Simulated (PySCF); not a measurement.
First SCF of a structure search on singlet ISCl, at a hand-made linear geometry. PySCF input:

```python
from pyscf import gto, scf, dft
mol = gto.M(atom='''
I      0.000000     0.000000     0.000000
S      0.000000     0.000000    -2.230000
Cl     0.000000     0.000000     2.320000''',
    basis={'I': 'def2-TZVP', 'S': 'def2-TZVP', 'Cl': 'def2-TZVP'},
    ecp={'I': 'def2-TZVP'},
    charge=0, spin=0)
mf = dft.RKS(mol, xc='PBE0')
mf.grids.atom_grid = (50, 194)
aux = {'I': 'def2-universal-JKFIT', 'S': 'def2-universal-JKFIT', 'Cl': 'def2-universal-JKFIT'}
mf = mf.density_fit(auxbasis=aux)
mf.conv_tol = 1e-08
mf.diis_space = 10
mf.max_cycle = 60
mf.init_guess = 'minao'
mf.verbose = 4
mf.kernel()
```

Excerpt of the output (cycles and frontier levels):

```
init E= -1113.85922704047
cycle= 1 E= -1153.03846618129  delta_E= -39.2  |g|= 3.82  |ddm|= 19.3
  HOMO = 0.0227786609083843  LUMO = 0.0555187550553241  gap/eV = 0.89090
cycle= 2 E= -1147.81411872377  delta_E= 5.22  |g|=  5.3  |ddm|= 18.4
  HOMO = -0.179958093481969  LUMO = -0.147840228612204  gap/eV = 0.87397
cycle= 3 E= -1155.09415491376  delta_E= -7.28  |g|= 1.27  |ddm|= 16.9
  HOMO = -0.163924029435898  LUMO = -0.162870226907963  gap/eV = 0.02868
cycle= 4 E= -1153.74885735021  delta_E= 1.35  |g|=  2.3  |ddm|= 3.33
  HOMO = -0.209596168296574  LUMO = -0.199729827701473  gap/eV = 0.26848
cycle= 5 E= -1155.5393027067  delta_E= -1.79  |g|= 0.776  |ddm|= 2.79
  HOMO = -0.242071493242411  LUMO = -0.215253288795102  gap/eV = 0.72976
cycle= 6 E= -1155.74051562264  delta_E= -0.201  |g|= 0.158  |ddm|=    1
  HOMO = -0.258396214944062  LUMO = -0.217111854592879  gap/eV = 1.12340
cycle= 7 E= -1155.74565990581  delta_E= -0.00514  |g|= 0.0372  |ddm|= 0.168
  HOMO = -0.25364035465567  LUMO = -0.209715338492086  gap/eV = 1.19526
cycle= 8 E= -1155.74600407531  delta_E= -0.000344  |g|= 0.015  |ddm|= 0.0557
  HOMO = -0.254793019376601  LUMO = -0.210670340321224  gap/eV = 1.20064
cycle= 9 E= -1155.74606044069  delta_E= -5.64e-05  |g|= 0.00425  |ddm|= 0.0132
  HOMO = -0.254868948139959  LUMO = -0.210764428669002  gap/eV = 1.20015
cycle= 10 E= -1155.74606641754  delta_E= -5.98e-06  |g|= 0.000975  |ddm|= 0.00582
  HOMO = -0.254832033149093  LUMO = -0.210733076406523  gap/eV = 1.19999
cycle= 11 E= -1155.74606643214  delta_E= -1.46e-08  |g|= 0.000741  |ddm|= 0.0014
  HOMO = -0.254849754228412  LUMO = -0.210756983507464  gap/eV = 1.19983
cycle= 12 E= -1155.74606661769  delta_E= -1.86e-07  |g|= 0.000161  |ddm|= 0.000723
  HOMO = -0.254849817729306  LUMO = -0.210754724049238  gap/eV = 1.19989
cycle= 13 E= -1155.74606662576  delta_E= -8.07e-09  |g|= 4.46e-05  |ddm|= 0.000192
  HOMO = -0.254856007532811  LUMO = -0.210760605099095  gap/eV = 1.19990
Extra cycle  E= -1155.74606662011  delta_E= 5.65e-09  |g|= 0.00013  |ddm|= 0.000192
converged SCF energy = -1155.74606662011
```

No lower solution of this spin was found by a stability analysis within the restricted form, which does not test spin polarisation.

The search for the lowest solution, with the stability check, took 5.9 s on 2 threads of a shared Arm Neoverse V1 host, with 124 basis functions; the process peaked at 0.38 GiB. Launch command: `OMP_NUM_THREADS=2 python axn.py task.json out`.
